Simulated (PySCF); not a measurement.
Compound: C4H5F3S.
SMILES with atom numbers: `[F:1][C:2]([F:3])([F:4])[S:5][CH:6]1[CH2:7][CH2:8]1`

Probes without a nucleus sit at each ring's centroid and 1 Å off its mean plane on both sides; NICS is minus the shielding there, NICSzz its component along the normal. Level: GIAO PBE0/pcSseg-1 (PySCF, non-relativistic, gas phase) on the GFN2-xTB geometry, one conformer.

Ring bond lengths (Å), with Mayer bond orders in brackets: C6–C7 1.498 (0.91), C7–C8 1.494 (0.98), C8–C6 1.498 (0.94).

**Question.** Give the NICS values of each ring in ppm.

**Answer.** 
| ring | type | NICS(0) | NICS(1), two faces | NICS(1)zz, two faces | rms pucker (Å) | centre to ring atoms, mean (Å) |
| --- | --- | --- | --- | --- | --- | --- |
| C6–C7–C8 | 3-membered carbocycle; formal bonds all single | -43.1 | -8.8 / -8.0 | -23.8 / -20.4 | 0.00 | 0.86 |

**Question.** What can be read from them?

**Answer.** 
- C6–C7–C8: mean NICS(1)zz -22.1 ppm, shielded. C6, C7, C8 have four or more neighbours, so the value isn't read as a sign of a π ring current. The two faces differ by 3.4 ppm, so no symmetry operation interchanges them. NICS(0) lies 35 ppm below the mean NICS(1).

Conformer computed: `[F:1][C:2]([F:3])([F:4])[S:5][CH:6]1[CH2:7][CH2:8]1`: F1–C2–S5–C6 66°, C2–S5–C6–C7 -77°.

Cost: the PBE0/pcSseg-1 NMR shielding run behind this (13 atoms in its input) took 19 s of wall time on one thread (processor not recorded).
